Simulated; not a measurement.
Reactions of `C[SiH](F)P`.

Gas-phase electronic energies from the program, PBE0-D4/def2-TZVP geometries. CCSD(T)/CBS is the MP2 limit (def2-TZVPP, def2-QZVPP) plus CCSD(T) − MP2 in def2-TZVPP, frozen cores. This one scheme is used for every species. DFT in def2-TZVPP. For Ga, Mg outer-core shells are correlated without core-valence functions, which leaves a few kJ/mol of doubt a bond. Scalar relativity is left out up to krypton. One conformer a species, not always the lowest.

```tsv
reaction	ωB97M-V (kJ/mol)	CCSD(T)/CBS(def2) (kJ/mol)
`C[SiH](F)P` + `N#C[SiH2]N[SiH3]` → `C[SiH](F)N[SiH3]` + `N#C[SiH2]P`	-18	-18
`C[SiH](F)P` + `[SiH3]CS` → `C[SiH](F)CS` + `[SiH3]P`	-12	-11
`C[SiH](F)P` + `O[SiH2]O` → `C[SiH](F)O[SiH2]O` + PH₃	-118	-116
`C[SiH](F)P` + `[MgH][SH]` → `C[S][MgH]` + `F[SiH2]P`	88	85
`C[SiH](F)P` + `[CH3][AlH][SH]` → `[CH3][AlH][S]C` + `F[SiH2]P`	77	74
`C[SiH](F)P` + `[PH2][GaH2]` → `P[PH][GaH2]` + `C[SiH2]F`	22	15
`C[SiH](F)P` + `CNC` → `CN(C)P` + `C[SiH2]F`	34	36
```

Largest T1 diagnostic: 0.014, for `P[PH][GaH2]`.

Wall times of runs on species here: PBE0-D4/def2-TZVP vibrational analysis (17 runs), 8.5 s to 4.1 min each. They ran on 2 to 4 threads of various AMD EPYC and Arm Neoverse processors (where recorded). Some shared hosts; development build.
